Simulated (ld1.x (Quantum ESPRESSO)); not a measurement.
How hard is this curium TM potential?

| Item | Value |
| --- | --- |
| Element | curium |
| Generator | ld1.x (Quantum ESPRESSO) 7.5 |
| Type | norm-conserving Troullier–Martins (Kleinman–Bylander form) |
| Functional | PBEsol |
| Relativity | scalar-relativistic |
| Frozen core | [Xe] 4f14 5d10 |
| Valence charge | 18 |
| Reference configuration | 5f7 6s2 6p6 6d1 7s2 7p0 |
| Partial waves | 6s (bound): rc 1.30 bohr; 6p (bound): rc 2.65 bohr; 6d (bound): rc 2.45 bohr; 5f (bound): rc 1.35 bohr |
| Local potential | all-electron potential smoothed inside 2.65 bohr (lloc = -2) |
| Core correction | a·sin(br)/r model core inside 1.35 bohr |

Occupied shells without a wave of their own: 7s. They enter only through the test configuration that unscreens the potential, and ld1.x also counts them in the model core charge.

The pseudo-atom Hamiltonian at the reference potential is diagonalised in spherical Bessel functions j_l(qr) that vanish at 20 bohr, with q² up to the cutoff. All-electron valence levels (Ry): 6s -4.1240, 7s -0.3350, 6p -1.9092, 7p -0.0795, 6d -0.1493, 5f -0.5004.

**Question.** How do the lowest levels (Ry) of each channel move with the cutoff, and are there ghosts?

**Answer.**

```csv
cutoff (Ry),s #1,s #2,p #1,p #2,d #1,f #1,f #2,Σ f·Δε (mRy)
8,-3.5154,-0.3056,-1.8767,-0.0761,-0.1388,0.0976,0.2100,5640.0
12,-3.7117,-0.3091,-1.9081,-0.0791,-0.1494,0.0976,0.2100,5041.6
21,-4.0417,-0.3184,-1.9092,-0.0792,-0.1499,0.0976,0.2099,4355.8
30,-4.0699,-0.3190,-1.9094,-0.0792,-0.1501,0.0976,0.2097,4296.5
40,-4.0837,-0.3193,-1.9094,-0.0792,-0.1501,0.0975,0.2093,4268.1
50,-4.1087,-0.3198,-1.9094,-0.0792,-0.1501,0.0974,0.2076,4216.4
70,-4.1213,-0.3200,-1.9094,-0.0792,-0.1501,-0.1323,0.0980,2582.7
90,-4.1220,-0.3200,-1.9094,-0.0792,-0.1501,-0.4109,0.0978,630.7
110,-4.1235,-0.3200,-1.9094,-0.0792,-0.1501,-0.4878,0.0978,89.8
160,-4.1240,-0.3201,-1.9094,-0.0792,-0.1501,-0.5003,0.0978,0.9
200,-4.1241,-0.3201,-1.9094,-0.0792,-0.1501,-0.5004,0.0978,0.5
400,-4.1241,-0.3201,-1.9094,-0.0792,-0.1501,-0.5004,0.0978,0.0
```

Result: no extra level below or beside the all-electron valence levels (s, p, d, f tested); 10 mRy is reached at 140 Ry and 1 mRy at 160 Ry.

ld1.x takes every shell without a wave as core, so the model core holds the 7s electrons as well and exchange and correlation see them twice. This cancels in the reference configuration, but the file is broken for other ones, and its errors say nothing about a proper core correction. Its largest configuration-test error is +388 meV.

The run behind this took 4 s (wall time) on one thread (processor not recorded).
